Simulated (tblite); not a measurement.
Species: C5H7NO2Si.
Z-matrix (Å and degrees, GFN2-xTB geometry), rows numbered from 1:
```
C 
N   1  1.2539
C   2  1.3667  1  126.07
C   3  1.3398  2  124.25  1   -68.30
C   4  1.4998  3  122.02  2  -173.11
O   5  1.4244  4  115.37  3   -48.99
C   6  1.3406  5  120.52  4    51.97
O   7  1.2066  6  119.11  5   176.15
Si  3  1.8954  2  118.47  1   117.78
H   1  1.0806  2  118.24  3   179.42
H   1  1.0921  2  124.34  3    -1.63
H   4  1.0811  3  121.30  2     3.42
H   5  1.1001  4  110.42  3    74.43
H   5  1.0924  4  110.13  3  -166.35
H   9  1.4561  3  113.78  2   -37.57
H   9  1.4648  3  110.29  2    92.39
```

Computed with GFN2-xTB (tblite): harmonic, unscaled wavenumbers at the GFN2-xTB geometry, gas phase. The method is semi-empirical: single wavenumbers can be off by several per cent or more. Modes of hydrogen on silicon can be 10 to 20 % off. One conformer, not necessarily the lowest.

Harmonic wavenumbers (cm⁻¹): 46.9, 69.8, 145.8, 179.2, 237.7, 287.3, 302.1, 333.7, 406.2, 435.8, 453.2, 534.0, 580.4, 603.9, 616.0, 673.3, 694.1, 731.0, 750.0, 792.5, 925.0, 960.2, 1008.3, 1084.0, 1115.9, 1141.0, 1173.4, 1216.8, 1261.4, 1322.9, 1421.7, 1451.7, 1618.8, 1723.4, 1733.9, 2255.2, 2337.2, 2862.6, 2915.2, 2983.7, 3061.1, 3067.2.

A = 2469, B = 1032, C = 839.6 MHz; mass 141.025 u (most abundant isotopes); point group C1, symmetry number 1.

Zero-point energy?

Half the sum of the wavenumbers: 23757 cm⁻¹ = 67.92 kcal/mol.

Give the ideal-gas entropy at 400 K and 1 bar in the rigid-rotor, harmonic-oscillator model (classical rotation).

Translation 42.23, rotation 30.27, vibration 36.75: S = 109.3 cal/(mol K).

And Cp and H(400 K) − H(0)?

Cp = 46.55 cal/(mol K), of which vibrations give 38.60 (their classical limit is 42 R = 83.5); H(400 K) − H(0) = 11.03 kcal/mol without the zero-point energy, 7.85 from vibrations.

Blend soft modes into free rotors: weight 1/[1 + (100 cm⁻¹/ν̃)⁴] for the oscillator and the rest for a rotor with moment μB/(μ + B), μ = h/(8π²ν), B = 10⁻⁴⁴ kg m². What vibrational entropy results?

34.09 cal/(mol K) in place of 36.75, which changes −T·S at 400 K by +1.07 kcal/mol.

How do the functions run with temperature in this model?

```json
{"T (K)": "150", "S (cal/(mol K))": "76.6", "Cp (cal/(mol K))": "22.6", "H − H(0) (kcal/mol)": "2.21", "G − H(0) (kcal/mol)": "-9.28", "ln q(vib)": "2.56"}
{"T (K)": "250", "S (cal/(mol K))": "90.6", "Cp (cal/(mol K))": "33.2", "H − H(0) (kcal/mol)": "5.01", "G − H(0) (kcal/mol)": "-17.65", "ln q(vib)": "4.92"}
{"T (K)": "298.15", "S (cal/(mol K))": "96.9", "Cp (cal/(mol K))": "37.9", "H − H(0) (kcal/mol)": "6.72", "G − H(0) (kcal/mol)": "-22.16", "ln q(vib)": "6.10"}
{"T (K)": "600", "S (cal/(mol K))": "130.7", "Cp (cal/(mol K))": "59.0", "H − H(0) (kcal/mol)": "21.67", "G − H(0) (kcal/mol)": "-56.72", "ln q(vib)": "13.47"}
{"T (K)": "900", "S (cal/(mol K))": "156.9", "Cp (cal/(mol K))": "70.3", "H − H(0) (kcal/mol)": "41.23", "G − H(0) (kcal/mol)": "-100.01", "ln q(vib)": "20.19"}
```

q(vib) and H(0) count from the zero-point level.

What must be added to the electronic energy to get the Gibbs energy at 400 K and 1 bar?

ZPE + [H(400 K) − H(0)] − T·S = 67.92 + 11.03 − 43.70 = 35.25 kcal/mol.

Which modes carry the vibrational entropy at 400 K?

46.9 cm⁻¹: 5.53; 69.8 cm⁻¹: 4.74; 145.8 cm⁻¹: 3.29; 179.2 cm⁻¹: 2.89; 237.7 cm⁻¹: 2.36; 287.3 cm⁻¹: 2.01 cal/(mol K); the other 36 give 15.94 together.

Hindered rotation and anharmonicity are outside this model. Other conformers, if any are populated, would add a mixing term that is left out. The structure is chiral; the term R ln 2 for an equal mix with its mirror image is left out.

The GFN2-xTB harmonic vibrations run behind this (16 atoms in its input) needed 0.48 s on one thread of Arm Neoverse V2. The host was shared with other jobs.
